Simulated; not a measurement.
`NCC([SiH3])S` + `N#CO` → `N#COCN` + `[SiH3]CS`  (substitution at a C–C bond)

Program: an electronic-structure code. Geometries: PBE0-D4/def2-TZVP. ΔE: electronic, gas phase. CBS: MP2 limit from def2 TZ/QZ plus the TZ coupled-cluster correction, frozen cores. This one scheme is used for every species. Functionals use def2-TZVPP. B3LYP here is the variant with VWN-RPA as its local correlation; programs differ in this. Each species was taken in one conformer, which may not be the lowest.

```json
{"level": "LDA (SPW92)", "ΔE (eV)": "0.07"}
{"level": "ωB97X-V", "ΔE (eV)": "0.02"}
{"level": "PBE-QIDH", "ΔE (eV)": "0.07"}
{"level": "revPBE", "ΔE (eV)": "-0.14"}
{"level": "BLYP", "ΔE (eV)": "-0.23"}
{"level": "B3LYP", "ΔE (eV)": "-0.16"}
{"level": "LC-ωPBE", "ΔE (eV)": "0.01"}
{"level": "RPA@PBE/def2-TZVPP", "ΔE (eV)": "0.07"}
```

Question: What does CCSD(T)/CBS give? (Best estimate.)

Answer: The calculation gave: +0.11 eV. The listed levels differ from it by -0.04, -0.09, -0.04, -0.25, -0.34, -0.27, -0.10, -0.04 eV.

Largest T1 diagnostic among the species: 0.014.

Leaving LDA and LC-ωPBE aside and taking each functional with its dispersion term where it has one, the values, not all of them listed here, spread over 0.13 eV, from B2PLYP to PBE-QIDH. LDA lies +0.14 eV from PBE without D4. From PBE to PBE0 (25 % exact exchange), in def2-TZVPP and without D4, ΔE moves by +0.06 eV. At CCSD(T), def2-SVP lies +0.03 eV from the extrapolated value and def2-TZVPP −0.02 eV.

CCSD(T)/CBS has its own doubt, a few kJ/mol and more with outer-core shells, so smaller differences from it don't rank the levels.

Wall times of runs on species here (4 to 14 atoms): LC-wPBE/def2-TZVPP single point (4 runs), 1.2 to 4.5 s each; PBE0-D4/def2-TZVPP single point (4 runs), 2.6 to 5.5 s each; PBE0-D4/def2-TZVP relaxation (4 runs), 18 to 62 s each; PBE0-D4/def2-TZVP vibrational analysis (4 runs), 22 s to 4.3 min each. They ran on 2 to 4 threads of various AMD EPYC, Arm Neoverse and Intel Xeon processors. The hosts were shared, so the times are rough. The program was a development build.
